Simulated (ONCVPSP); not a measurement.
# Scattering properties, ONCV potential for bromine (Br)

- Element: bromine
- Generator: ONCVPSP 4.0.1
- Type: optimised norm-conserving Vanderbilt (ONCV)
- Functional: LDA (Perdew-Zunger)
- Relativity: scalar-relativistic
- Frozen core: [Ne] 3s2
- Valence charge: 23
- Reference configuration: 3p6 3d10 4s2 4p4.5 (charge +0.5)
- Partial waves: 4s: rc 1.50 bohr, ncon 3, nbas 6, qcut 4.2 1/bohr, 1 projector; 3p+4p: rc 0.95 bohr, ncon 5, nbas 9, qcut 13.6 1/bohr, 3 projectors, debl 2.4 Ha; 3d: rc 0.55 bohr, ncon 4, nbas 7, qcut 18.7 1/bohr, 2 projectors, debl 1 Ha
- Local potential: polynomial inside 0.55 bohr (lpopt 5, dvloc0 2 Ha)
- Core correction: none

In the d channel the program set the typed energies aside and used -2.659, 0.250 Ha.

The phase is arctan(r·R′/R) of the radial function R(r), unwrapped; energies in Ha, scanned from -8 to 5 Ha. A pole is an energy at which the radial function vanishes at the test radius. The pseudo phase is shifted by a multiple of π to meet the all-electron one at the reference energy, and phase errors are pseudo minus all-electron; the curves can meet again beyond the range given. Levels narrower than the energy grid can be missing from the lists of poles.

```
channel  radius (bohr)  reference energy (Ha)  poles, all-electron  poles, pseudo  unbroken range about the reference energy with phases within 0.05 rad  phase error 1 Ha above the reference energy (rad)
      s           1.52                  -0.93                 2.13           1.45                                                              below 1.3                                             -0.010
      p           0.97                  -0.47                -5.42          -5.42                                                        the whole range                                             +0.000
      d           0.56                  -2.66                 none           none                                                        the whole range                                             -0.000
```

Note: ghosts flagged at negative energy: s at -522.2 eV; no localised positive-energy state flagged. A true bound ghost makes a file unfit for plane-wave use.

Phases in the s channel:

```
E (Ha)  all-electron  pseudo
 -7.96         1.350   1.337
 -7.60         1.339   1.328
 -7.24         1.327   1.318
 -6.88         1.315   1.306
 -6.52         1.302   1.293
 -6.16         1.288   1.278
 -5.80         1.271   1.261
 -5.44         1.251   1.241
 -5.08         1.228   1.217
 -4.72         1.200   1.188
 -4.36         1.165   1.153
 -4.00         1.121   1.107
 -3.64         1.063   1.048
 -3.28         0.985   0.967
 -2.92         0.872   0.850
 -2.56         0.701   0.676
 -2.20         0.433   0.407
 -1.84         0.036   0.015
 -1.48        -0.421  -0.429
 -1.12        -0.789  -0.790
 -0.76        -1.032  -1.032
 -0.40        -1.188  -1.191
 -0.04        -1.293  -1.302
  0.32        -1.369  -1.384
  0.68        -1.426  -1.449
  1.04        -1.471  -1.507
  1.40        -1.509  -1.563
  1.76        -1.541  -1.627
  2.12        -1.570  -1.718
  2.48        -1.597  -1.904
  2.84        -1.623  -2.674
  3.20        -1.648  -4.117
  3.56        -1.675  -4.433
  3.92        -1.703  -4.543
  4.28        -1.734  -4.603
  4.64        -1.770  -4.643
  5.00        -1.815  -4.674
```

Cost: the ONCVPSP run behind this took 8 s of wall time on one thread (processor not recorded).
